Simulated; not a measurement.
Trial structure: CH7OSi2 (charge +1), drawn as O[C@@H]([SiH2+])[SiH3].

```xyz
11

Si    -1.6891     0.0155     0.0020
O      0.4066    -1.5869     0.5526
Si     1.2138     0.9223     0.0991
C      0.0835    -0.5129    -0.2855
H     -2.2481     1.1469    -0.7523
H     -2.5166    -0.6943     0.9884
H     -0.0095    -2.3943     0.1517
H      2.6088     0.5195    -0.1325
H      0.8826     2.0576    -0.7750
H      1.0470     1.3191     1.5053
H      0.2209    -0.7925    -1.3537
```
Charge +1, spin multiplicity 1.

### Question
What does the optimisation end at, by B3LYP (VWN5)-D3(BJ)/def2-TZVP, restricted?

### Answer
After 42 energy evaluations the energy has fallen by 15.9 kcal/mol and it rearranges. Against the intended bonding: Newly counted as bonds: Si1–Si3 (3.04 → 2.53 Å), Si1–H10 (3.38 → 1.68 Å). The end point (C1): minimum.

Final geometry:
Distances (Å): Si1–Si3 2.528, Si1–C4 1.890, Si1–H5 1.468, Si1–H6 1.466, Si1–H10 1.677, O2–C4 1.412, O2–H7 0.966, Si3–C4 1.902, Si3–H8 1.467, Si3–H9 1.470, Si3–H10 1.684, C4–H11 1.092; angles (°): Si3–Si1–C4 48.4, Si3–Si1–H5 113.2, Si3–Si1–H6 117.3, Si3–Si1–H10 41.3, C4–Si1–H5 118.4, C4–Si1–H6 117.2, C4–Si1–H10 89.6, H5–Si1–H6 121.1, H5–Si1–H10 98.5, H6–Si1–H10 99.8, C4–O2–H7 110.5, Si1–Si3–C4 48.0, Si1–Si3–H8 116.3, Si1–Si3–H9 113.9, Si1–Si3–H10 41.1, C4–Si3–H8 116.6, C4–Si3–H9 120.5, C4–Si3–H10 89.0, H8–Si3–H9 120.3, H8–Si3–H10 99.2, H9–Si3–H10 97.8, Si1–C4–O2 109.6, Si1–C4–Si3 83.6, Si1–C4–H11 113.5, O2–C4–Si3 115.2, O2–C4–H11 115.6, Si3–C4–H11 115.1, Si1–H10–Si3 97.6.

Another start of this set ends 56.9 kcal/mol lower at this level ([H]/[O+]=[SiH]/C[SiH3]; C1). On the way the run lingered on a plateau 7.53 kcal/mol above its end. Bonds are judged by distance (1.2 times the sum of covalent radii, 1.32 for bridging hydrogen, 1.5 where pieces are held stiffly; atoms across a flat four-ring of two O, N, S or halogen bridges, and doubly bridged s-block atoms, are not joined).
